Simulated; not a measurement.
No84+, configuration [Ar]. Calculated with a radial shooting solver on a logarithmic mesh with Libxc functionals: Dirac Kohn-Sham, relativistic LDA (MacDonald-Vosko exchange, VWN5 correlation), spin-unpolarised, spherical densities, finite nucleus; Fermi nuclear charge, rms radius 5.9 fm (estimated from 0.836 A^(1/3) + 0.57 fm). Some entries of the table are withheld. Estimate them.

| orbital | occ. | eigenvalue (eV) | r(max) (bohr) |
|---|---|---|---|
| 1s1/2 | 2 | (1) | 0.006684 |
| 2s1/2 | 2 | (2) | 0.04125 |
| 2p1/2 | 2 | (3) | (4) |
| 2p3/2 | 4 | (5) | (6) |
| 3s1/2 | 2 | -14377.59 | 0.1137 |
| 3p1/2 | 2 | (7) | (8) |
| 3p3/2 | 4 | (9) | (10) |

Answer. 
(1) 1s1/2 eigenvalue (eV): -156183.2
(2) 2s1/2 eigenvalue (eV): -36613.30
(3) 2p1/2 eigenvalue (eV): -35807.58
(4) 2p1/2 r(max) (bohr): 0.02841
(5) 2p3/2 eigenvalue (eV): -29346.30
(6) 2p3/2 r(max) (bohr): 0.03857
(7) 3p1/2 eigenvalue (eV): -14073.24
(8) 3p1/2 r(max) (bohr): 0.1040
(9) 3p3/2 eigenvalue (eV): -12326.76
(10) 3p3/2 r(max) (bohr): 0.1220

Timing: the run behind this took 0.04 s (wall time) on one thread (processor not recorded).
